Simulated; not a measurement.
`BN([SiH3])[SiH2][SiH3]` + CH₄ → `BN([SiH3])[SiH2]C` + SiH₄ at 298.15 K and 1 bar (formal exchange of groups at the Si–Si bond).

Isolated molecules relaxed with PBE0-D4/def2-TZVP; ΔE leaves out vibrations. CCSD(T)/CBS adds triple-zeta CCSD(T) − MP2 to the extrapolated MP2 energy (def2 sets, frozen cores). This one scheme is used for every species. Each species was taken in one conformer, which may not be the lowest.

```json
{"species": "`BN([SiH3])[SiH2][SiH3]`", "CCSD(T)/CBS energy (Eh)": "-952.80471", "H − E (kJ/mol)": "279.0", "S (J/(mol·K))": "410.8"}
{"species": "CH₄", "CCSD(T)/CBS energy (Eh)": "-40.46206", "H − E (kJ/mol)": "127.4", "S (J/(mol·K))": "186.2"}
{"species": "`BN([SiH3])[SiH2]C`", "CCSD(T)/CBS energy (Eh)": "-701.80462", "H − E (kJ/mol)": "308.1", "S (J/(mol·K))": "381.4"}
{"species": "SiH₄", "CCSD(T)/CBS energy (Eh)": "-291.46306", "H − E (kJ/mol)": "92.1", "S (J/(mol·K))": "204.8"}
```

H − E and S are ideal-gas, rigid-rotor, harmonic terms from PBE0-D4/def2-TZVP, for one conformer and one mirror image of each species. 1 Eh = 2625.50 kJ/mol, R = 8.31446 J/(mol·K).

Q: By hand: ΔE, ΔH, ΔS and ΔG.

A: ΔE = (-701.80462) + (-291.46306) − (-952.80471) − (-40.46206) = -0.00091 Eh = -2.4 kJ/mol. Δ(H − E) = 308.1 + 92.1 − 279.0 − 127.4 = -6.2, so ΔH = -8.6 kJ/mol. ΔS = 381.4 + 204.8 − 410.8 − 186.2 = -10.8 J/(mol·K). ΔG = -8.6 − 298.15 × (-10.8)/1000 = -5.4 kJ/mol.

Q: By hand: the equilibrium constant, and the temperature at which ΔG would vanish if ΔH and ΔS stayed fixed.

A: log₁₀ K = −ΔG/(RT ln 10) = 0.9. ΔG = 0 at ΔH/ΔS = 796 K, though so small a ΔH makes that figure unsure.

TΔS isn't small against ΔH here. The sign of ΔG lies within the doubt. A doubt of 5 kJ/mol in ΔE shifts log₁₀ K by 0.9 here. Other conformers and mirror images would add mixing entropy, several J/(mol·K) or more a flexible species. Modes under 60 cm⁻¹, often nearly free rotors, make the harmonic entropy too high. These are equilibria of isolated gas molecules and say nothing of rates. Largest T1 diagnostic: 0.013 (customary marks: 0.02 for closed shells, 0.045 for open ones).

Wall times of runs on species here (5 to 15 atoms): PBE0-D4/def2-TZVP relaxation (4 runs), 0.85 s to 1.9 min each on 2 to 4 threads, plus one NVIDIA H100 GPU for one of the runs; PBE0-D4/def2-TZVP vibrational analysis (4 runs), 1.7 s to 5.3 min each on 2 to 4 threads, plus one NVIDIA H100 GPU for one of the runs. They ran on AMD EPYC 7R13 or Arm Neoverse V1 (where recorded). Some hosts and some GPUs were shared, and the program was a development build.
